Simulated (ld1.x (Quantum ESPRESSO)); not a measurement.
## LDA (PZ) ultrasoft dataset for Se, scalar-relativistic all-electron reference.

ld1.x (Quantum ESPRESSO) 7.5 was run on this input:

```
&input
   title='Se', zed=34., rel=1, dft='PZ', iswitch=3,
   config='[Ar] 3d10 4s2 4p3.5 4d-2',
   nld=3, rlderiv=1.55, eminld=-4.0, emaxld=5.0, deld=0.02
 /
 &inputp
   pseudotype=3, tm=.true., lloc=-1, rcloc=1.40,
   nlcc=.false.,
   which_augfun='PSQ', rmatch_augfun=0.65,
   file_pseudopw='Se.UPF', file_wfcaegen='ae.wfc', file_wfcncgen='nc.wfc', file_beta='beta', file_chi='chi', file_wfcusgen='us.wfc'
 /
5
4S  1  0   2.00   0.00  0.90  1.20  0.0
4S  1  0   0.00  -0.85  0.90  1.20  0.0
4P  2  1   3.50   0.00  0.95  1.25  0.0
4P  2  1   0.00  -0.45  0.95  1.25  0.0
4D  3  2  -2.00   0.15  1.30  1.40  0.0
 &test
   configts(1)='4s2 4p3.5'
 /
```

Command:

```bash
ld1.x < Se.in > Se.out
```

Output (shortened: banner, matrices, multipoles, cross overlaps and the repeated all-electron block are left out):

```
[... start of the log left out ...]

      Generating local potential from pseudized AE potential:
      Matching radius rcloc =   1.4000

      Local pseudo, rcloc= 1.417 Estimated cut-off energy=    12.08 Ry
      Wfc-us  4S rcutus= 1.190  Estimated cut-off energy=    83.95 Ry
      Wfc-us  4S rcutus= 1.190  Estimated cut-off energy=    28.93 Ry
      Wfc-us  4P rcutus= 1.251  Estimated cut-off energy=    43.97 Ry
      Wfc-us  4P rcutus= 1.251  Estimated cut-off energy=    44.34 Ry
      Wfc-us  4D rcutus= 1.417  Estimated cut-off energy=    50.36 Ry

     Q pseudized with Bessel functions
     Expected ecutrho=     906.4729 due to l1=  2   l2=  2

       Warning: n=1, l=0 expected 0 nodes, found 1
       Setting wfc to zero for this iteration
       (This warning will only be printed once per wavefunction)

       Zero norm: self consistency problem; state:  1 (l=  0, j=0.0)

       Warning: n=2, l=1 expected 0 nodes, found 1
       Setting wfc to zero for this iteration
       (This warning will only be printed once per wavefunction)

       Zero norm: self consistency problem; state:  2 (l=  1, j=0.0)

     ------------------- End of pseudopotential generation -------------------

     Computing logarithmic derivative in   1.55645

 %%%%%%%%%%%%%%%%%%%%%%%%%%%%%%%%%%%%%%%%%%%%%%%%%%%%%%%%%%%%%%%%%%%%%%%%%%%%%%
     Error in routine chargeps (1):
     negative rho
 %%%%%%%%%%%%%%%%%%%%%%%%%%%%%%%%%%%%%%%%%%%%%%%%%%%%%%%%%%%%%%%%%%%%%%%%%%%%%%

     stopping ...
```

The run stopped because the pseudo-density turned negative during the self-consistent test, most likely because a state had been found with a wrong node count and its wave set to zero before.

The run took about 0.45 s on one core of a shared server CPU.
